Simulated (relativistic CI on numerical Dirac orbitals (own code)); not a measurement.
A reference radial Dirac CI calculation of No I gave the lowest total energy -36645.85942 Ha in 42 SCF steps, from this input:

```
atom No  Z=102  charge=0  electrons=102
nucleus A=259  rms_radius_fm=5.8989
hamiltonian dirac-coulomb  breit=on  qed=on  c_scale=1
orbitals kli  potential=per-configuration
slater_scale 1
correlation none
mixing on
grid step=0.0125 r_max=323.6
scf mixing=0.4 start=green max_iterations=150 tolerance=2e-08 node_fill=0.05
configurations
  [Rn] 5f14 7s2
  [Rn] 5f14 7s 7p
  [Rn] 5f14 7p2
end
```

One setting was then changed (and the iteration limit cut to 54), and the output read:

```
error: configuration [Rn] 5f14 7s2 has 102 electrons, the ion has 101
end: refused
```

Q: Which setting was changed?
A. QED terms
B. charge
C. grid step
D. start potential

A: B. The charge 1. This setting is bad on purpose; its numbers may not be properties of the ion.
